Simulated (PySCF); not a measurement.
Calculation: PBE-D3(BJ)/def2-TZVP // BP86-D3(BJ)/def2-SVP run with PySCF. All species are isolated molecules in the gas phase. 

Reference species: [Mo(CO)6] (neutral, multiplicity 1).

```json
{
 "HOMO": "-6.51 eV",
 "HOMO–LUMO gap": "3.57 eV",
 "LUMO": "-2.94 eV"
}
```

After one change: the HOMO increases by 0.63 eV; the HOMO–LUMO gap decreases by 0.36 eV; the LUMO increases by 0.27 eV.

### Question
Which change was made? The new species is one of these.
A) [Mo(CO)5(H2O)]
B) [Mo(CO)5(CS)]
C) [Mo(CO)5(NH3)]
D) [Mo(CO)5(C2H4)]

### Answer
D, [Mo(CO)5(C2H4)]
